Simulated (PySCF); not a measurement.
## Structure elucidation problem

Molecular formula: C6H11NOSi. Simulated spectra:

¹H NMR (400 MHz, computed): δ 7.00 (m, 1H), 6.25 (d, 1H), 5.22 (d, 2H), 4.15 (sept, 1H), 1.31 (d, 6H).

¹³C{¹H} NMR (computed): δ 159.5 (CH), 124.3 (CH), 122.8 (C), 70.0 (CH), 26.8 (CH3).

How the numbers were obtained: NMR shieldings at PBE0/pcSseg-1/GIAO, GFN2-xTB structure, in PySCF 2.14.0 with density-fitted response routines (non-relativistic Hamiltonian, fast rotation and ring inversion assumed for equivalent nuclei, a single conformation, in vacuum).

Shifts are taken against calculated references (same method and geometry level): ¹H, ¹³C against TMS.

Q: Which of these isomers gave the spectra?
A. CC/C=C/CO[SiH2]C#N
B. CC(C)O[SiH2]/C=C/C#N
C. Cc1coc(CC[SiH3])n1
D. CCO[Si@H]1C[C@H](C#N)C1

A: B. 

The formula gives 3 degrees of unsaturation (no ring in the answer). 5 carbon signals for 6 carbons: some carbons are equivalent by symmetry or fast rotation. Carbon types of the structure: 1 × C, 3 × CH, 2 × CH3, leaving 2 H on heteroatoms. δC 159.5, 124.3: alkene CH; the olefinic region. δC 122.8: nitrile carbon; C≡N carbons fall here, among the sp2 signals but without a proton. δC 70.0: sp3 CH bonded to O; deshielded by the electronegative neighbour. δC 26.8: methyl carbon; aliphatic region, no heteroatom directly attached. δH 7.00, 6.25: hydrogen on an alkene CH; a vinylic proton, deshielded by the sp2 carbon and the C=C anisotropy.

The others: CCO[Si@H]1C[C@H](C#N)C1 would give 6 signals for carbon-bound and other non-exchanging H, not 5; CC/C=C/CO[SiH2]C#N would give 6 carbon signals, not 5; Cc1coc(CC[SiH3])n1 would give 6 carbon signals, not 5.

Shifts are as computed. Against solution values, carbons near 30 ppm lie about +3 ppm off and those near 130 ppm about +5 ppm. Of 1211 compounds with measured shifts, 218 miss one by over three times the rms of a fit or turn the order of signals round; such compounds aren't used in these exercises. Multiplicities follow the n + 1 count of equivalent neighbours, as no J values were calculated; m marks all less simple cases, F and P coupling included.

Cost: 4 timed runs behind this (PBE0/pcSseg-1 NMR shielding; inputs of 20 atoms) took 30 s to 1.8 min of wall time each, on one thread of various Arm Neoverse and Intel Xeon processors. The hosts were shared with other jobs, which can slow a run.
